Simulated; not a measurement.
Values are calculated unless marked as measured or tabulated.
Bi V, 79 electrons, occupied as [Xe] 4f14 5d9.5 6s1.5 (fractional occupations, a model configuration). Code: a radial shooting solver on a logarithmic mesh with Libxc functionals. Model: scalar-relativistic Kohn-Sham, PBE, spin-polarised, spherical densities, finite nucleus; open shells are filled with parallel spins first (spin-orbit coupling, left out, can overturn this in heavy ions); Fermi nuclear charge, rms radius 5.5211 fm.

Normalised radial functions P(r) = r R(r), r in bohr:

```
   r/bohr * 5d up, o 6s down (the largest magnitude, 0.998, reaches the edge; | marks zero, & curves that meet)
0.0006036                             *o
0.0008115                             *o
 0.001082                             *o
 0.001455                             *o
 0.001941                             * o
 0.002609                             * o
  0.00348                             * o
 0.004679                             *  o
 0.006291                             *  o
 0.008391                             *  o
  0.01128                             * o
  0.01505                             *o
  0.02023                            o|*
  0.02698                           o | *
  0.03628                         o   |  *
  0.04877                         o   |    *
  0.06505                           o |       *
  0.08746                             | o       *
   0.1166                             |     o  *
   0.1568                             |   &
   0.2092                        *  o |
   0.2812                *    o       |
   0.3781                *        o   |
   0.5043                            *|      o
    0.678                             |           o   *
   0.9043                             |   o                      *
    1.216                o            |                         *
    1.622      o                      |                 *
     2.18         o                   |       *
    2.931                  o          | *
    3.909                          o  *
    5.256                             &
```

5d up: eigenvalue -69.551 eV, 2 radial nodes at r = 0.180, 0.511 bohr, <r> = 1.20 bohr, 90 % of the charge inside 1.78 bohr. 6s down: eigenvalue -51.422 eV, 5 radial nodes at r = 0.0183, 0.0740, 0.190, 0.427, 0.977 bohr, <r> = 1.94 bohr, 90 % of the charge inside 2.76 bohr.

Run time: the calculation behind this took 0.28 s of wall time on one thread of AMD EPYC 7R43. The host was shared with other jobs, which can slow a run.
